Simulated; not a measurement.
All-electron atom: the arsenic ion As4+ in [Ar] 3d10 4s1 (the NIST ground configuration).

Calculated with a radial shooting solver on a logarithmic mesh with Libxc functionals: non-relativistic Kohn-Sham, XLYP, spin-polarised, spherical densities, point nucleus; open shells are filled with parallel spins first.

Energy parts (hartree):
| part | energy |
|---|---|
| total | -2232.34675 |
| kinetic | 2231.12370 |
| electron-nucleus | -5286.09018 |
| Hartree | 904.69350 |
| exchange-correlation | -82.07377 |

Orbitals (lengths in bohr, moments of r in powers of bohr):
orbital,occ.,eigenvalue (hartree),<1/r>
1s up,1,-426.1264,32.51
1s down,1,-426.1226,32.51
2s up,1,-55.04471,7.163
2s down,1,-55.04246,7.162
2p up,3,-49.43185,7.138
2p down,3,-49.42936,7.138
3s up,1,-8.58941,2.330
3s down,1,-8.58352,2.331
3p up,3,-6.69328,2.212
3p down,3,-6.68662,2.214
3d up,5,-3.36099,1.927
3d down,5,-3.35147,1.932
4s up,1,-2.09769,0.7787
4s down,0,-2.05767,0.7752
4p up,0,-1.66492,0.6894
4p down,0,-1.62839,0.6846
5s up,0,-0.91309,0.3851

The highest occupied level is 4s up at -57.081 eV. The density falls to 0.001 e/bohr^3 at r = 2.85 bohr. The spin density at the nucleus is 21.87 e/bohr^3 (1s 0.13, 2s 0.06, 3s -0.09, 4s 21.78), a Fermi contact field of 1.15e+03 T.

The calculation behind this needed 0.11 s on one thread (processor not recorded).
